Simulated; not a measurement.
GeH2Me(NMeEt) (C₄H₁₃GeN). Total charge 0; singlet. Geometry B3LYP-D4/def2-SVP.

Cartesian coordinates in Å:
```
Ge -0.231 -0.959 -1.128
H -1.787 -1.032 -1.158
H 0.262 -0.375 -2.470
C 0.484 -2.756 -0.802
H 0.037 -3.203 0.099
H 1.576 -2.708 -0.672
H 0.256 -3.409 -1.658
N 0.429 0.182 0.174
C 0.322 -0.199 1.568
C 0.428 1.615 -0.076
C -0.907 2.335 0.152
H 1.097 0.318 2.166
H -0.657 0.031 2.041
H 0.494 -1.281 1.688
H 1.202 2.080 0.566
H 0.756 1.787 -1.117
H -0.810 3.415 -0.051
H -1.692 1.937 -0.512
H -1.259 2.223 1.190
```

The 6-31G sets use Cartesian d functions.

Estimate the orbital energies around the gap (eV) with HF/6-31G, PBE-D4/def2-SVP, PBE0-D4/def2-SVP, r2SCAN0-D4/def2-TZVP, BHLYP-D4/def2-TZVP.


```tsv
orbital	HF/6-31G	PBE-D4/def2-SVP	PBE0-D4/def2-SVP	r2SCAN0-D4/def2-TZVP	BHLYP-D4/def2-TZVP
HOMO−9	-15.20	-9.82	-11.40	-11.70	-12.90
HOMO−8	-15.13	-9.76	-11.34	-11.64	-12.84
HOMO−7	-14.67	-9.38	-10.94	-11.22	-12.42
HOMO−6	-14.55	-9.21	-10.77	-11.05	-12.26
HOMO−5	-13.75	-8.67	-10.17	-10.42	-11.60
HOMO−4	-13.06	-8.16	-9.62	-9.85	-11.03
HOMO−3	-12.26	-7.69	-9.03	-9.28	-10.32
HOMO−2	-12.18	-7.59	-8.97	-9.22	-10.31
HOMO−1	-11.69	-7.39	-8.71	-8.90	-9.90
HOMO	-9.01	-4.52	-5.87	-6.14	-7.22
LUMO	4.28	0.60	1.45	1.35	1.68
LUMO+1	4.78	0.76	1.60	1.44	1.78
LUMO+2	5.66	1.19	2.14	1.86	2.41
LUMO+3	6.05	1.43	2.42	2.17	2.60
LUMO+4	6.97	1.75	2.65	2.61	2.94
LUMO+5	7.22	2.23	3.17	2.92	3.07
```

Timing: 5 timed runs behind this (inputs of 19 atoms) needed 0.85 to 9.5 s of wall time each (median 3.2 s), on 4 threads of Arm Neoverse V2. For example: PBE-D4/def2-SVP single point, 2.1 s; PBE0-D4/def2-SVP single point, 3.2 s; BHLYP-D4/def2-TZVP single point, 6.5 s; r2SCAN0-D4/def2-TZVP single point, 9.5 s. Each time covers all that its run computed. The hosts were shared with other jobs. The program was a development build.
